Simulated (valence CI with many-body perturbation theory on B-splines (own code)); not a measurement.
# Level structure of Ts LIII

Calculated by relativistic CI+MBPT: five valence electrons over a frozen Dirac-Fock core [Kr] 4d10 4f14, a basis of 11 s, 11 p, 10 d, 8 f, 5 g, 2 h functions for each j, with the one-electron correlation potential Σ1, the two-electron term Σ2, the three-electron term Σ3, Breit, model QED; selected CI, second order for the rest, scaled by the run's own slope (own B-spline code, finite nucleus).

The last digits are not significant, and no measured levels were compared; by estimate large intervals hold to a few tenths of a per cent, small ones and those within an open d or f shell to about a per cent. The list stops below the first excitations out of the core. The start configuration was taken from a lighter ion of the sequence.

Levels 1 to 6 of 6, with energies above the lowest level, (5s^2 5p1/2^2 5p3/2) J=3/2. "Leading %" is the weight of the configuration and term that name the level; weights of strongly mixed levels are sums over their largest components and can fall short. In the jj column 3d3/2^4 stands for four electrons in 3d with j = 3/2. Lifetimes count E1, E2, E3, M1 and M2 decay at the calculated energies, and are blank where another channel may lead or the interval is too uncertain; long ones can be off by a factor of two.

```
No.  Configuration  Term    J  E (cm⁻¹)  Leading %  Second component                  Leading jj  Lifetime
  1         5s²5p³   ²P°  3/2         0         49   28 % 5s²5p³ ²D°  5s^2 5p1/2^2 5p3/2 (100 %)          
  2       5s²5p²5d    ²D  3/2   1507300         43  32 % 5s²5p²5d ⁴F  5s^2 5p1/2^2 5d3/2 (100 %)   14.0 ps
  3       5s²5p²5d    ²D  5/2   2031600         36  18 % 5s²5p²5d ⁴D  5s^2 5p1/2^2 5d5/2 (100 %)    889 fs
  4         5s²5p³   ⁴S°  3/2   2898800         55   44 % 5s²5p³ ²D°  5s^2 5p1/2 5p3/2^2 (100 %)   2.41 ns
  5         5s²5p³   ²D°  5/2   2934400        100                    5s^2 5p1/2 5p3/2^2 (100 %)   3.55 ns
  6         5s²5p³   ²P°  1/2   2988800        100                    5s^2 5p1/2 5p3/2^2 (100 %)   2.61 ns
```

The ionisation energy to 5s²5p² ³P0 of the next ion comes out as 2349.2 eV. All 6 levels together are meant to be complete up to 3341200 cm⁻¹.

Run time: the calculation behind this took 82 s of wall time on one thread of Arm Neoverse V2. The host was shared with other jobs, which can slow a run.
